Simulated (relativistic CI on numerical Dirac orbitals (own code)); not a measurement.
**Inner-shell lines of Tb⁵⁴⁺**

Method of calculation: Dirac-Coulomb-Breit CI, orbitals from a KLI potential per configuration, model QED, valence Slater integrals scaled by 0.85 (own radial code, finite nucleus).

Configurations in the expansion (outside the closed core 1s2 2p6): 2s²3s, 2s3s3p, 2s3s4p, 2s²3p, 2s3p4p, 2s3p². Levels of other configurations are missing.

The table holds the strongest lines. The upper levels have an inner-shell vacancy. Auger decay, open to those above the ionisation limit, is not computed, and radiative decays to configurations outside the model are missing too. Absolute energies can be off by a few tenths of a per cent, and at this charge the scaling can make term splittings too narrow, so close lines can change order. LS names give the leading component, which can be well under half, for lower levels too. Brackets number the levels in order of energy.

```tsv
λ (Å)	Upper	Lower	A (s⁻¹)	gA (s⁻¹)
1.64184	2s3s3p ⁴P°1/2 [4]	2s²3s ²S1/2 [1]	6.72e+13	1.34e+14
1.63997	2s3p² ⁴P3/2 [12]	2s²3p ²P°3/2 [3]	9.36e+13	3.74e+14
1.63957	2s3s3p ⁴P°3/2 [5]	2s²3s ²S1/2 [1]	1.82e+14	7.29e+14
1.63888	2s3p² ²P1/2 [13]	2s²3p ²P°3/2 [3]	2.06e+14	4.13e+14
1.63829	2s3p² ²D5/2 [14]	2s²3p ²P°3/2 [3]	1.99e+14	1.19e+15
1.63812	2s3p² ⁴P1/2 [7]	2s²3p ²P°1/2 [2]	3.05e+14	6.11e+14
1.63744	2s3p² ²D3/2 [15]	2s²3p ²P°3/2 [3]	1.18e+14	4.73e+14
1.63482	2s3s3p ²P°1/2 [6]	2s²3s ²S1/2 [1]	1.70e+14	3.40e+14
1.59598	2s3p² ²P1/2 [13]	2s²3p ²P°1/2 [2]	3.31e+14	6.62e+14
1.59582	2s3s3p ²P°3/2 [9]	2s²3s ²S1/2 [1]	3.32e+14	1.33e+15
1.59565	2s3p² ⁴P5/2 [16]	2s²3p ²P°3/2 [3]	8.81e+13	5.29e+14
1.59462	2s3p² ²D3/2 [15]	2s²3p ²P°1/2 [2]	3.14e+14	1.26e+15
1.59452	2s3p² ²P3/2 [17]	2s²3p ²P°3/2 [3]	4.78e+14	1.91e+15
1.59189	2s3s3p ²P°1/2 [10]	2s²3s ²S1/2 [1]	2.82e+14	5.64e+14
1.59183	2s3p² ²S1/2 [18]	2s²3p ²P°3/2 [3]	2.45e+14	4.91e+14
1.2548	2s3p4p ⁴D1/2 [26]	2s²3p ²P°1/2 [2]	2.18e+13	4.36e+13
1.25466	2s3p4p ⁴D3/2 [27]	2s²3p ²P°1/2 [2]	7.74e+13	3.10e+14
1.25368	2s3p4p ⁴P3/2 [33]	2s²3p ²P°3/2 [3]	3.34e+13	1.34e+14
1.25351	2s3p4p ²D5/2 [34]	2s²3p ²P°3/2 [3]	7.83e+13	4.70e+14
1.2534	2s3s4p ⁴P°1/2 [19]	2s²3s ²S1/2 [1]	2.07e+13	4.13e+13
1.25326	2s3s4p ⁴P°3/2 [20]	2s²3s ²S1/2 [1]	8.16e+13	3.26e+14
1.25309	2s3p4p ²P1/2 [35]	2s²3p ²P°3/2 [3]	7.57e+13	1.51e+14
1.25306	2s3p4p ⁴P1/2 [28]	2s²3p ²P°1/2 [2]	6.14e+13	1.23e+14
1.25295	2s3p4p ²D3/2 [36]	2s²3p ²P°3/2 [3]	5.38e+13	2.15e+14
1.25027	2s3s4p ²P°1/2 [21]	2s²3s ²S1/2 [1]	6.66e+13	1.33e+14
1.24354	2s3p4p ²P3/2 [38]	2s²3p ²P°3/2 [3]	4.54e+13	1.82e+14
1.24338	2s3p4p ²P1/2 [31]	2s²3p ²P°1/2 [2]	1.39e+14	2.79e+14
1.24332	2s3p4p ²D3/2 [32]	2s²3p ²P°1/2 [2]	1.34e+14	5.38e+14
1.24323	2s3p4p ²P1/2 [39]	2s²3p ²P°3/2 [3]	1.03e+14	2.07e+14
1.24309	2s3p4p ²D5/2 [40]	2s²3p ²P°3/2 [3]	1.34e+14	8.06e+14
1.24264	2s3s4p ²P°3/2 [23]	2s²3s ²S1/2 [1]	9.51e+13	3.80e+14
1.24244	2s3s4p ²P°1/2 [24]	2s²3s ²S1/2 [1]	1.39e+14	2.78e+14
1.24211	2s3p4p ²P3/2 [42]	2s²3p ²P°3/2 [3]	8.96e+13	3.59e+14
1.24118	2s3p4p ²S1/2 [43]	2s²3p ²P°3/2 [3]	4.21e+13	8.43e+13
1.2398	2s3s4p ²P°3/2 [25]	2s²3s ²S1/2 [1]	4.92e+13	1.97e+14
```

Cost: the calculation behind this took 0.11 s of wall time on one thread (processor not recorded).
